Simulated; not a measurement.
`[NH2][Zn][OH]` and `C[O][Zn][NH2]` differ in one atom or group.

PBE0-D4/def2-TZVP geometries, multiplicity 1. Each molecule was computed in one conformer, which needn't be the lowest.

Scalar relativity is left out up to krypton.

```tsv
property	`[NH2][Zn][OH]`
HOMO energy (B3LYP/def2-TZVPP) / eV	-6.89
HOMO–LUMO gap (ωB97M-V/def2-TZVPP) / eV	10.30
zero-point energy (PBE0-D4/def2-TZVP) / kJ/mol	99.1
LUMO energy (PBE0/def2-TZVPP) / eV	-0.67
HOMO energy (PBE0/def2-TZVPP) / eV	-7.11
size of the dipole moment (PBE/def2-TZVPP) / D	2.34
```

(1) What does the change do to each property? (An estimate is asked.)

Answers

(1) The program gave:
| property | `C[O][Zn][NH2]` | shift |
| --- | --- | --- |
| HOMO energy (B3LYP/def2-TZVPP) / eV | -6.85 | 0.04 |
| HOMO–LUMO gap (ωB97M-V/def2-TZVPP) / eV | 10.27 | -0.03 |
| zero-point energy (PBE0-D4/def2-TZVP) / kJ/mol | 173.6 | 74.5 |
| LUMO energy (PBE0/def2-TZVPP) / eV | -0.64 | 0.03 |
| HOMO energy (PBE0/def2-TZVPP) / eV | -7.07 | 0.04 |
| size of the dipole moment (PBE/def2-TZVPP) / D | 2.01 | -0.33 |

The zero-point energy changes by 74.5 kJ/mol with +9 modes. Dipoles are sizes alone; their direction can turn.

B3LYP here is the variant with VWN-RPA as its local correlation; programs differ in this.

Positive LUMOs are unbound, so they and the gaps depend on the basis.

Wall-clock times of runs on species here (6 to 9 atoms): PBE0-D4/def2-TZVPP single point (2 runs), 0.9 to 2.3 s each; B97M-V/def2-TZVPP single point (2 runs), 2.2 to 4.4 s each; PBE0-D4/def2-TZVP relaxation (2 runs), 14 to 23 s each; PBE0-D4/def2-TZVP vibrational analysis (2 runs), 45 to 65 s each. They ran on 4 threads of AMD EPYC 9R45 (where recorded). Some hosts were shared with other jobs. The program was a development build.
